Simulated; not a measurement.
Breaking a bond: BrNa, triplet (an excited spin state: the ground state is a singlet).

Calculation: full CI/cc-pVDZ, cores with 3d frozen.

**Question.** Relative to R = 4.59 Å, what are the energies at R = 2.36, 2.71, 2.80, 3.00 Å?

**Answer.** 21.0 kcal/mol at 2.36 Å, 6.3 kcal/mol at 2.71 Å, 4.6 kcal/mol at 2.80 Å, 2.3 kcal/mol at 3.00 Å.
